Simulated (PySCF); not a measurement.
Al(H)(OH)2(MeCN) (C2H6AlNO2), SMILES CC#N.[OH][AlH][OH] (of its parts, which are bonded in the computed structure), neutral, multiplicity 1. Atoms are numbered in the order given.

```xyz
12

Al    -0.1421     0.3538    -1.2740
H     -1.1318    -0.6513    -2.0164
O      1.5652     0.2458    -1.5463
H      1.9049     0.0209    -2.4135
O     -0.8155     1.9074    -0.9410
H     -0.2458     2.6409    -0.7043
C     -0.2719    -1.5857     2.9455
C     -0.1985    -0.9650     1.6418
N     -0.1402    -0.4708     0.6045
H     -0.6307    -0.8556     3.6849
H      0.7243    -1.9432     3.2428
H     -0.9667    -2.4370     2.9118
```

Geometry: PBE0-D3(BJ)/def2-SVP. The structure was generated by enumeration; whether it is a known compound was not checked. One conformer was computed; it need not be the lowest.

Level of theory: PySCF with HF/def2-TZVP.

Atomic charges (e):

| atom | IAO | Mulliken | Löwdin |
|---|---|---|---|
| Al1 | 1.21 | 0.73 | -0.23 |
| H2 | -0.32 | -0.21 | -0.15 |
| O3 | -0.92 | -0.73 | -0.22 |
| H4 | 0.35 | 0.32 | 0.17 |
| O5 | -0.92 | -0.73 | -0.21 |
| H6 | 0.35 | 0.32 | 0.17 |
| C7 | -0.40 | -0.19 | -0.22 |
| C8 | 0.29 | 0.08 | -0.04 |
| N9 | -0.21 | -0.12 | 0.26 |
| H10 | 0.19 | 0.18 | 0.16 |
| H11 | 0.19 | 0.18 | 0.16 |
| H12 | 0.19 | 0.18 | 0.16 |
